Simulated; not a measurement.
`B/N=C(/C)Cl` + H₂ → `BN=CC` + HCl  (hydrogenolysis of a C–Cl bond)

Calculated with an electronic-structure code (gas phase, PBE0-D4/def2-TZVP geometries, no zero-point term in ΔE). CBS: MP2 limit from def2 TZ/QZ plus the TZ coupled-cluster correction, frozen cores. This one scheme is used for every species. Functionals use def2-TZVPP.

`B/N=C(/C)Cl`:

Cartesian coordinates in Å:
```
B 1.855 0.877 0.605
N 0.584 0.504 0.292
C -0.584 0.227 0.035
C -1.091 -1.029 -0.586
Cl -1.873 1.379 0.406
H 2.288 0.600 1.685
H 2.505 1.454 -0.218
H -1.622 -0.797 -1.512
H -0.259 -1.700 -0.794
H -1.802 -1.515 0.085
```

H₂:

Z-matrix (Å, degrees):
```
H
H 1 0.746
```

`BN=CC`:

```xyz
10

B     0.449   -1.007   -1.778
N     0.018   -0.141   -0.833
C    -0.372    0.643    0.048
C    -0.147    0.453    1.512
H    -0.270   -1.905   -2.112
H     1.538   -0.849   -2.254
H    -0.922    1.546   -0.245
H    -1.107    0.415    2.036
H     0.410   -0.463    1.705
H     0.403    1.307    1.920
```

HCl:

```xyz
2

Cl   -0.347   -0.229   -0.486
H     0.347    0.229    0.486
```

| level | ΔE (kcal/mol) |
| --- | --- |
| LDA (SPW92) | -10.8 |
| r2SCAN-D4 | -10.7 |
| r2SCANh-D4 | -11.4 |
| PBE-QIDH | -13.2 |
| LC-ωPBE | -14.7 |
| CCSD/def2-SVP | -16.3 |
| HF/def2-TZVPP | -18.4 |
| HF/def2-QZVPP | -18.5 |

**Question.** What does CCSD(T)/CBS give? (An estimate is asked.)

**Answer.** The program gave: -13.4 kcal/mol. The listed levels differ from it by 2.6, 2.7, 2.0, 0.2, -1.3, -2.9, -5.0, -5.1 kcal/mol.

Largest T1 diagnostic among the species: 0.015.

Leaving LDA and LC-ωPBE aside and taking each functional with its dispersion term where it has one, the values, not all of them listed here, spread over 5.1 kcal/mol, from BHLYP-D4 to revPBE-D4. LDA lies +0.9 kcal/mol from PBE without D4. At CCSD(T), def2-SVP lies −1.6 kcal/mol from the extrapolated value and def2-TZVPP −0.6 kcal/mol. In def2-TZVPP, CCSD(T) changes the Hartree–Fock value by +4.5 kcal/mol (the triples alone add +1.7 kcal/mol) and MP2 changes it by +7.0 kcal/mol.

CCSD(T)/CBS has its own doubt, a few kJ/mol and more with outer-core shells, so smaller differences from it don't rank the levels.

Wall-clock times of runs on species here (2 to 10 atoms): CCSD(T)/def2-QZVPP single point (2 runs), 0.15 to 0.95 s each on 2 threads; PBE-D4/def2-TZVPP single point (4 runs), 0.1 to 2.1 s each on 2 to 4 threads; CCSD(T)/def2-SVP single point (4 runs), 0.1 to 2.5 s each on 2 to 4 threads; LC-wPBE/def2-TZVPP single point (2 runs), 1.7 to 2.1 s each on 2 to 4 threads; MP2/def2-QZVPP single point (2 runs), 13 to 16 s each on 2 to 4 threads; PBE0-D4/def2-TZVP vibrational analysis (4 runs), 0.15 s to 1.7 min each on 2 to 4 threads. The processor was Arm Neoverse V2 (where recorded). Some hosts were shared, and the program was a development build.
